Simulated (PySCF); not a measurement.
Spinor energies of Bh(74+) (bohrium, charge +74)

Start: [Ar] 3d10 4s2 4p3; 4p1/2 filled at m_j = -1/2, +1/2; 4p3/2 filled at m_j = +3/2. Calculated with PySCF 2.14 in an uncontracted even-tempered set (15 s from 16 bohr⁻², ratio 2.8; 14 p from 21 bohr⁻², ratio 2.8; 9 d from 37 bohr⁻², ratio 2.8; 4 f from 85 bohr⁻², ratio 3): generalised Hartree-Fock with the X2C-1e Hamiltonian and a Gaussian nucleus; spin-orbit coupling (SO) screened by Boettger's factors.

```csv
spinor shell,electrons,"ε, screened SO (eV)",weight of nominal j (screened SO),"rms radius, screened SO (bohr)"
1s1/2,2,-175055.4,1.000,0.0118
2s1/2,2,-39080.9,1.000,0.0482
2p1/2,2,-38064.8,1.000,0.0397
2p3/2,4,-29664.6,1.000,0.0514
3s1/2,2,-13917.9,1.000,0.123
3p1/2,2,-13470.6,1.000,0.116
3p3/2,4,-11356.2,1.000,0.137
3d3/2,4,-10710.4,1.000,0.117
3d5/2,6,-10320.4,1.000,0.122
4s1/2,2,-6710.5,1.000,0.257
4p1/2,2,-6534.0,1.000,0.247
4p3/2,1,-5817.6,1.000,0.269
```

```tsv
quantity	screened SO
E (hartree)	-36500.04212
M_J	3/2
⟨J²⟩	3.750
⟨L²⟩	2.898
⟨S²⟩	1.700
```

Each row is a mean over spinors that exchange with the open shell spreads, by up to 21.180 eV (4s1/2).

Breit and QED terms are absent; they matter most for the inner s and p1/2 levels.

Densities and radii are taken from the X2C orbitals without a picture-change correction, which distorts them close to the nucleus.

The PySCF run behind this needed 16 s of wall time on one thread of AMD EPYC 7B13. The host was shared, so the time is rough. Work shared with other runs, such as the integrals, isn't counted.
